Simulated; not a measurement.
Gas-phase electronic energies from the program, PBE0-D4/def2-TZVP geometries. CCSD(T)/CBS adds triple-zeta CCSD(T) − MP2 to the extrapolated MP2 energy (def2 sets, frozen cores). DFT in def2-TZVPP. For Ge outer-core shells are correlated without core-valence functions, which leaves a few kJ/mol of doubt a bond. Scalar relativity is left out up to krypton. Each species was taken in one conformer, which may not be the lowest.

`FC[O][GeH3]` → `O[CH](F)[GeH3]`  (isomerisation)

CCSD(T)/CBS gives +59.9 kJ/mol.

(1) Another level gave +51.3 kJ/mol. Which?
A. HF/def2-TZVPP
B. PBE-D4/def2-TZVPP
C. PBE0-D4/def2-TZVPP
D. r2SCAN0/def2-TZVPP

Largest T1 diagnostic among the species: 0.012.

Results:

(1) B. PBE-D4 51.3, r2SCAN0 61.3, PBE0-D4 55.5, HF/def2-TZVPP 80.4 kJ/mol.

Leaving LDA and LC-ωPBE aside and taking each functional with its dispersion term where it has one, the values, not all of them listed here, spread over 17.0 kJ/mol, from PBE-D4 to BHLYP-D4. LDA lies −4.4 kJ/mol from PBE without D4. In def2-TZVPP, CCSD(T) changes the Hartree–Fock value by −17.0 kJ/mol (the triples alone add −1.3 kJ/mol) and MP2 changes it by −14.3 kJ/mol.

CCSD(T)/CBS has its own doubt, a few kJ/mol and more with outer-core shells, so smaller differences from it don't rank the levels.

Wall times of runs on species here (9 atoms): PBE-D4/def2-TZVPP single point (2 runs), 1 to 1.6 s each; BHLYP-D4/def2-TZVPP single point (2 runs), 1.2 to 2.1 s each; PBE0-D4/def2-TZVP relaxation (2 runs), 13 to 19 s each; PBE0-D4/def2-TZVP vibrational analysis (2 runs), 46 to 74 s each. They ran on 4 threads of AMD EPYC 7B13 or Intel Xeon 6975P-C. The hosts were shared, and the program was a development build.
